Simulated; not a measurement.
Values are calculated unless marked as measured or tabulated.
Excited configurations of the dubnium ion Db2+: one electron is placed in a higher orbital outside [Rn] 5f14 6d2. The ground configuration is [Rn] 5f14 6d2 7s1. Code: a radial shooting solver on a logarithmic mesh with Libxc functionals. Model: scalar-relativistic Kohn-Sham, PBE, spin-polarised, spherical densities, finite nucleus; open shells are filled with parallel spins first (spin-orbit coupling, left out, can overturn this in heavy ions); Fermi nuclear charge, rms radius 5.96 fm (estimated from 0.836 A^(1/3) + 0.57 fm). Excitation = E - E(ground); binding = E(ion) - E, where the ion is the core of charge +3; n* = 3/sqrt(2 binding) in atomic units, and the quantum defect is n - n*.

outer orbital  excitation (eV)  binding (eV)     n*  quantum defect  eigenvalue (eV)  <r> (bohr)
6f                      16.806         8.412  3.815           2.185           -6.566       5.288
7p                       8.279        16.939  2.689           4.311          -14.178       3.595
7d                      15.070        10.148  3.474           3.526           -8.477       5.393
7f                      19.582         5.636  4.661           2.339           -4.684       9.315

The Delta-SCF ionisation energy is 25.218 eV (NIST Atomic Spectra Database: 23 eV, theoretical). Self-interaction in the functional shifts the binding energies and quantum defects, so they are the method's values and not measured ones. Open shells are spherical and high-spin; term and fine-structure splittings are not resolved. Spin-orbit splitting is averaged out at the scalar-relativistic level.

Cost: 6 timed runs behind this needed 0.47 to 0.52 s of wall time each (median 0.48 s), on one thread (processor not recorded).
